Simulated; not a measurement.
Cm79+, 17 electrons, occupied as [He] 2s2 2p5 3s2 3p5 4f1 (not the ground configuration). Method: scalar-relativistic Kohn-Sham, PBE, spin-polarised, spherical densities, point nucleus; open shells are filled with parallel spins first (spin-orbit coupling, left out, can overturn this in heavy ions); computed with a radial shooting solver on a logarithmic mesh with Libxc functionals.

Normalised radial functions P(r) = r R(r), r in bohr:

r,3s down,3p up,3p down
0.001831,0.9613,0.0709,0.0709
0.002582,1.1112,0.1212,0.1212
0.003642,1.2240,0.2052,0.2053
0.005097,1.2474,0.3383,0.3383
0.00719,1.1078,0.5505,0.5505
0.01014,0.7157,0.8609,0.8609
0.01431,0.0174,1.2651,1.2651
0.02018,-0.9096,1.6832,1.6832
0.02824,-1.7125,1.8947,1.8949
0.03983,-1.8157,1.5443,1.5454
0.05618,-0.6309,0.3025,0.3047
0.07925,1.5314,-1.5825,-1.5801
0.1118,3.0806,-2.9483,-2.9472
0.1564,2.6681,-2.6660,-2.6662
0.2207,1.1268,-1.2479,-1.2493
0.3113,0.1988,-0.2581,-0.2590
0.4391,0.0109,-0.0178,-0.0179
0.6193,0.0001,-0.0003,-0.0003

3s down: eigenvalue -12563.1 eV, 2 radial nodes at r = 0.0144, 0.0626 bohr, <r> = 0.130 bohr, 90 % of the charge inside 0.190 bohr. 3p up: eigenvalue -11309.1 eV, 1 radial node at r = 0.0596 bohr, <r> = 0.133 bohr, 90 % of the charge inside 0.197 bohr. 3p down: eigenvalue -11283.5 eV, 1 radial node at r = 0.0597 bohr, <r> = 0.133 bohr, 90 % of the charge inside 0.197 bohr.

Run time: the run behind this took 0.18 s (wall time) on one thread (processor not recorded).
